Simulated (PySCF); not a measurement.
PySCF was given this input:
```python
from pyscf import gto, scf, dft

mol = gto.M(
    atom='''
Si   -0.000000    0.000000    0.000000
H    -0.624654    1.325013   -0.001751
H     1.458967   -0.122009   -0.048824
H    -0.834313   -1.203004    0.050575
''',
    basis='def2-svp',
    charge=1,
    spin=0,
    verbose=4,
)

mf = dft.RKS(mol)
mf.xc = 'camb3lyp'
mf.grids.atom_grid = (99, 590)
mf.grids.prune = None
mf.kernel()
```

Problem. What does this run give for the HOMO energy, Mulliken (on the basis functions themselves) charges in atom order, number of basis functions, nuclear repulsion energy?

Solution. 
```yaml
HOMO energy: -19.19 eV
Mulliken (on the basis functions themselves) charges in atom order: Si1 0.78, H2 0.07, H3 0.07, H4 0.07
number_of_basis_functions: 33
nuclear_repulsion_energy: 15.7980 Eh
```
